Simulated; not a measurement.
AlCl3 ··· C3H9In

The pair of AlCl3 (SMILES Cl[Al](Cl)Cl, atoms 1–4) and C3H9In (SMILES C[In](C)C, atoms 5–17), both closed shells, in one local arrangement (a lower one may exist), relaxed at PBE0-D4/def2-TZVP:

```xyz
17
angstrom
Cl 0.5542 -1.9202 -2.8374
Al -0.1888 -0.0474 -2.1807
Cl 1.5936 1.1071 -1.4110
Cl -1.1384 1.1716 -3.6167
C -1.4617 -0.3355 -0.6449
In 0.6209 0.2216 0.8175
C -0.2034 1.9688 1.6934
C 1.5761 -1.6615 1.0107
H -1.9969 0.5413 -0.2748
H -1.3834 -1.0869 0.1524
H -2.1658 -0.8322 -1.3325
H -1.0623 1.7118 2.3141
H -0.5174 2.6387 0.8934
H 0.5426 2.4699 2.3108
H 1.5291 -2.1629 0.0440
H 1.0824 -2.2693 1.7691
H 2.6191 -1.5149 1.2925
```

Basis: def2-TZVPPD, with def2-QZVPPD for the basis limit; cores frozen in the correlated methods. Filled d shells of the heavier atoms are correlated. Core potentials replace the inner electrons of the atoms past krypton. The def2 sets are not built for correlating such inner shells, so the correlated values are less sure here. B3LYP uses VWN-RPA correlation. Extrapolation: Hartree–Fock as exp(−7.88 √X), correlation as X^−2.97. Interaction energies count from these two fragments, frozen as in the pair, with the counterpoise correction; negative means bound.

What is the interaction energy by CCSD(T) at an estimated basis limit (MP2 extrapolated from triple and quadruple zeta, plus CCSD(T) − MP2 in triple zeta)? (To be estimated.)

Computed: -96.93 kcal/mol. Hartree–Fock alone gives -91.67 kcal/mol at the basis limit. It counts from the two fragments frozen as in the pair.

The same quantity by other methods in triple zeta, and each one's difference from that estimate:
| method | E_int (kcal/mol) | difference |
| --- | --- | --- |
| PBE-D4 | -89.41 | 7.51 |
| revPBE-D4 | -87.32 | 9.61 |
| BLYP-D4 | -83.56 | 13.37 |
| r2SCAN-D4 | -95.86 | 1.07 |
| B97M-V | -93.63 | 3.29 |
| PBE0-D4 | -97.37 | -0.44 |
| B3LYP-D4 | -91.29 | 5.63 |
| HSE06-D4 | -96.94 | -0.01 |
| wB97X-V | -99.38 | -2.45 |
| wB97M-V | -97.53 | -0.61 |
| B2PLYP | -88.46 | 8.47 |
| HF | -91.24 | 5.69 |
| MP2 | -95.44 | 1.48 |
| CCSD | -92.74 | 4.19 |
| CCSD(T) | -92.04 | 4.89 |
Differences are method less estimate.

Which atoms make the shortest contact between the fragments?

Al2 and C5, 2.02 Å apart.

Energy to bend the free fragments (PBE0-D4 minima) into their shapes in the pair, CCSD(T)/def2-TZVPPD: AlCl3 23.32 kcal/mol; C3H9In 42.94 kcal/mol. This must be added to the interaction energy to get the binding energy from relaxed fragments.

Basis-set superposition shift (counterpoise-corrected less uncorrected): CCSD(T) 5.61; MP2 5.60; HF 0.60; PBE0-D4 0.65; wB97M-V 0.59 kcal/mol.

The T1 diagnostic stays at or below 0.016.

For scale, one of the runs: CCSD(T)/def2-TZVPPD, 521 basis functions, launched by `dft run in.yaml --threads 4 --pin off --events-out ev --progress --plain --max-ram 66560MiB --backend cuda --devices 0, --max-vram 37GiB`. Hardware: 4 CPU threads of an AMD EPYC 7R13 and a share of one NVIDIA H100, shared host. Wall time 68 s; peak host memory 3.1 GiB.
